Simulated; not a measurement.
Consider the redistribution: `F[SiH2]C[TeH]` + `C=CO[SiH2]F` → `F[SiH2]O[SiH2]F` + `C=CC[TeH]`.

Gas-phase electronic energies from the program, PBE0-D4/def2-TZVP geometries. CCSD(T)/CBS is the MP2 limit (def2-TZVPP, def2-QZVPP) plus CCSD(T) − MP2 in def2-TZVPP, frozen cores. Elements past krypton have def2 core potentials. For Te outer-core shells are correlated without core-valence functions, which leaves a few kJ/mol of doubt a bond. One conformer a species, not always the lowest.

```json
{"species": "`F[SiH2]C[TeH]`", "CCSD(T)/CBS(def2) energy (Eh)": "-697.71941"}
{"species": "`C=CO[SiH2]F`", "CCSD(T)/CBS(def2) energy (Eh)": "-543.23443"}
{"species": "`F[SiH2]O[SiH2]F`", "CCSD(T)/CBS(def2) energy (Eh)": "-855.55265"}
{"species": "`C=CC[TeH]`", "CCSD(T)/CBS(def2) energy (Eh)": "-385.46202"}
```

(1) Work out ΔE.

Largest T1 diagnostic among the species: 0.012.

Results:

(1) ΔE = (-855.55265) + (-385.46202) − (-697.71941) − (-543.23443) = -0.06083 Eh = -38.2 kcal/mol.

In def2-TZVPP, CCSD(T) changes the Hartree–Fock value by +3.4 kcal/mol (the triples alone add +0.7 kcal/mol) and MP2 changes it by +1.8 kcal/mol. From PBE to PBE0 (25 % exact exchange), in def2-TZVPP and without D4, ΔE moves by −1.8 kcal/mol.

Wall times of runs on species here (9 to 10 atoms): PBE0-D4/def2-TZVPP single point (4 runs), 1.9 to 3.9 s each; PBE0-D4/def2-TZVP vibrational analysis (2 runs), 89 s to 2.6 min each. They ran on 4 threads of Arm Neoverse V1 or Arm Neoverse V2 (where recorded). Some hosts were shared, and the program was a development build.
